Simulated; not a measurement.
# Redistribution: C2HCl5 + C2H2F2 → C2H2Cl4 + C2HClF2

Species: C2HCl5 (pentachloroethane) `ClC(Cl)C(Cl)(Cl)Cl`, singlet; C2H2F2 (vinylidene fluoride) `C=C(F)F`, singlet; C2H2Cl4 (1,1,1,2-tetrachloroethane) `ClCC(Cl)(Cl)Cl`, singlet; C2HClF2 `FC(F)=CCl`, singlet. The partners trade Cl for H; both sit on C, so the bond types are kept.

Shapes, held fixed at every level: PBE0-D4/def2-TZVP. Programs: an electronic-structure code. The zero-point and thermal change to 298 K, harmonic and unscaled (PBE0-D4/def2-TZVP), is +2.5 kJ/mol.

**Question.** Estimate ΔH(298 K) of this reaction.

**Answer.** The highest level, CCSD(T)/CBS estimate, gives ΔH(298 K) = +2.1 kJ/mol; the levels span -12.4 to +5.0. That is about zero within the method's error. They disagree on the sign: 2 of 8 are positive. The column of differences is taken from that level and isn't an error. No measured value is set beside it here. The CBS estimate extrapolates MP2 from def2-TZVPP and def2-QZVPP and adds CCSD(T) − MP2 in the triple-zeta set, cores frozen.

| level | kind | ΔH(298 K) (kJ/mol) | less CCSD(T)/CBS estimate |
| --- | --- | --- | --- |
| HF/def2-SVP | Hartree–Fock | -12.4 | -14.5 |
| SPW92/def2-TZVPP | LDA | -1.4 | -3.5 |
| r2SCAN-D4/def2-TZVPP | meta-GGA | -3.3 | -5.4 |
| B3LYP-D4/def2-TZVPP | global hybrid | -3.3 | -5.4 |
| BHLYP-D4/def2-TZVPP | global hybrid | -4.3 | -6.4 |
| MP2/def2-TZVPP | perturbation theory | +5.0 | +2.9 |
| CCSD/def2-TZVPP | coupled cluster or CI | -4.0 | -6.1 |
| CCSD(T)/CBS estimate | coupled cluster or CI | +2.1 | 0.0 |

Cost: 28 of the runs behind this (inputs of 6 to 8 atoms) took 0.7 s to 4 min of wall time each (median 6 s), on 2 to 4 threads of various AMD EPYC, Arm Neoverse and Intel Xeon processors (where recorded), plus one NVIDIA H100 GPU for 7 of the runs. Some hosts and some GPUs were shared, so the times are rough. The program was a development build.
